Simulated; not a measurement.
The numbers below are computed, except where a source is named.
Correlation energies from several functionals, in hartree. Species: Tc32+ [Ne] 3s1; Rb [Kr] 5s1; Ac2+ [Rn] 7s1; Th4+ [Rn]. Level of theory: non-relativistic Kohn-Sham, exchange-only LDA, spin-polarised, spherical densities, point nucleus (a radial shooting solver on a logarithmic mesh with Libxc functionals). Every spin shell is full or empty, so the densities are truly spherical. Functionals are evaluated on that one density, not self-consistently.

\begin{tabular}{lrrrr}
functional & Tc32+ & Rb & Ac2+ & Th4+ \\ \hline
PW92 & -1.3182 & -3.3423 & -9.2103 & -9.2435 \\
VWN5 & -1.3227 & -3.3574 & -9.2467 & -9.2800 \\
Wigner & -0.57325 & -1.9266 & -4.6885 & -4.6798 \\
PBEsol & -0.55014 & -2.0525 & -6.0795 & -6.0955 \\
PW91 & -0.55653 & -1.9479 & -5.8314 & -5.8515 \\
AM05 & -1.1943 & -3.0896 & -8.6931 & -8.7280 \\
TPSS & -0.45922 & -1.7976 & -5.4307 & -5.4493 \\
revTPSS & -0.46514 & -1.8249 & -5.4746 & -5.4913 \\
SCAN & -0.46352 & -1.7974 & -5.4758 & -5.4777 \\
B95 & -0.71023 & -2.1606 & -6.7928 & -6.8350 \\
Tao-Mo & -0.42100 & -1.7162 & -5.3182 & -5.3363 \\
\end{tabular}

Timing: 4 timed runs behind this took 0.1 to 0.34 s of wall time each, on one thread (processor not recorded).
